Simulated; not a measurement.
Results of a calculation; reference values are marked as such.
Species: Th I. Configuration: [Rn] 6d2 7s2 (the NIST ground configuration). Code: a radial shooting solver on a logarithmic mesh with Libxc functionals. Model: Dirac Kohn-Sham, PBEsol, spin-unpolarised, spherical densities, point nucleus; open shells fill j = l - 1/2 first.

Radial electron density D(r) = 4 pi r^2 rho(r):

| r (bohr) | D(r) (e/bohr) |
|---|---|
| 0.001462 | 33.69 |
| 0.001715 | 40.94 |
| 0.002013 | 49.37 |
| 0.002362 | 58.98 |
| 0.002772 | 69.69 |
| 0.003227 | 80.71 |
| 0.003787 | 92.85 |
| 0.004444 | 105.0 |
| 0.005215 | 116.5 |
| 0.00612 | 126.3 |
| 0.007182 | 133.6 |
| 0.008428 | 137.5 |
| 0.00989 | 137.6 |
| 0.01161 | 134.3 |
| 0.01362 | 128.8 |
| 0.01598 | 123.4 |
| 0.01876 | 121.1 |
| 0.02201 | 124.6 |
| 0.02583 | 134.8 |
| 0.03031 | 149.8 |
| 0.03557 | 164.7 |
| 0.04174 | 172.9 |
| 0.04899 | 170.0 |
| 0.05749 | 157.5 |
| 0.06746 | 143.8 |
| 0.07917 | 139.6 |
| 0.09216 | 148.3 |
| 0.1082 | 162.7 |
| 0.1269 | 166.3 |
| 0.1489 | 149.1 |
| 0.1748 | 120.5 |
| 0.2051 | 102.2 |
| 0.2407 | 105.4 |
| 0.2825 | 117.2 |
| 0.3315 | 115.2 |
| 0.389 | 92.73 |
| 0.4565 | 64.09 |
| 0.5357 | 45.31 |
| 0.6286 | 38.23 |
| 0.7377 | 34.31 |
| 0.8657 | 27.65 |
| 1.016 | 19.60 |
| 1.192 | 13.54 |
| 1.399 | 10.17 |
| 1.642 | 8.039 |
| 1.927 | 6.021 |
| 2.261 | 4.114 |
| 2.632 | 2.751 |
| 3.089 | 1.860 |
| 3.625 | 1.313 |
| 4.254 | 0.8947 |
| 4.992 | 0.5360 |
| 5.858 | 0.2647 |
| 6.874 | 0.1049 |
| 8.067 | 0.03300 |
| 9.467 | 0.007954 |
| 11.11 | 0.001406 |
| 13.04 | 0.0001758 |

D(r) has 4 maxima, at r = 0.00920, 0.0434, 0.121, 0.301 bohr, and minima at 0.0186, 0.0767, 0.215 bohr, inside which lie 2.06, 10.92, 30.06 electrons.

The calculation behind this took 0.23 s of wall time on one thread (processor not recorded).
